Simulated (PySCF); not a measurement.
Saddle point of C2H8AlN, singlet (C₂H₈AlN ([CH3][Al]([CH3])[NH2]) → CH₄AlN ([CH3][Al][NH]) + CH₄; bonds formed: C2–H4; bonds broken: Al1–C2, N3–H4), PBE0-D4/def2-TZVP structure:

Al1  (-0.172, -0.632, -0.262)
C2  (0.466, 0.732, 1.328)
N3  (-0.089, -1.890, 0.854)
H4  (0.286, -0.543, 1.442)
C5  (-0.447, 0.331, -1.928)
H6  (-0.388, 1.406, 1.209)
H7  (1.325, 1.123, 0.773)
H8  (0.742, 0.780, 2.385)
H9  (-0.214, -2.877, 0.998)
H10  (-1.209, 1.107, -1.820)
H11  (-0.773, -0.354, -2.714)
H12  (0.473, 0.817, -2.265)
(Å)

Energies are electronic, without zero-point energy. Barriers and step energies count from the start structure reached by relaxing down the imaginary mode; all methods use the PBE0-D4 structures, on which another method's saddle can fall below an end. Program: PySCF 2.14 with density fitting (its default auxiliary sets; JK sets also for MP2 and CCSD(T)). Basis: def2-TZVPP, with def2-QZVPP for the basis limit. Cores are frozen in the correlated methods. B3LYP uses VWN-RPA correlation. Extrapolation: Hartree–Fock as exp(−7.88 √X), correlation as X^−2.97.

```json
{"method": "SPW92", "barrier (eV)": "2.660", "step energy (eV)": "2.617"}
{"method": "PBE-D4", "barrier (eV)": "?", "step energy (eV)": "2.431"}
{"method": "r2SCAN-D4", "barrier (eV)": "3.007", "step energy (eV)": "2.583"}
{"method": "PBE0-D4", "barrier (eV)": "?", "step energy (eV)": "2.651"}
{"method": "B3LYP-D4", "barrier (eV)": "3.148", "step energy (eV)": "2.488"}
{"method": "BHLYP-D4", "barrier (eV)": "3.451", "step energy (eV)": "2.714"}
{"method": "wB97M-V", "barrier (eV)": "3.218", "step energy (eV)": "2.629"}
{"method": "HF", "barrier (eV)": "?", "step energy (eV)": "2.829"}
{"method": "MP2", "barrier (eV)": "3.111", "step energy (eV)": "2.500"}
{"method": "CCSD", "barrier (eV)": "3.361", "step energy (eV)": "2.627"}
{"method": "CCSD(T)", "barrier (eV)": "3.213", "step energy (eV)": "2.542"}
```

Question: Fill in the withheld barriers. (Judge from chemistry; the value comes from the calculation.)

Answer: By the calculation: HF 3.929; PBE0-D4 3.095; PBE-D4 2.828 eV. Each is the energy of the saddle less that of the start structure, by the same method.

For comparison, the barrier by CCSD(T) at an estimated basis limit (MP2 extrapolated from triple and quadruple zeta, plus CCSD(T) − MP2 in triple zeta) is 3.179 eV.

The T1 diagnostic stays at or below 0.020.

Labels in which every atom is bracketed show which atoms are joined, not bond orders.

For scale, one of the runs: CCSD(T)/def2-TZVPP, 247 basis functions, launched by `OMP_NUM_THREADS=4 python run.py`. Time: 23 min of wall clock on 4 CPU threads of an Intel Xeon; the host was shared. Peak host memory: 4.7 GiB.
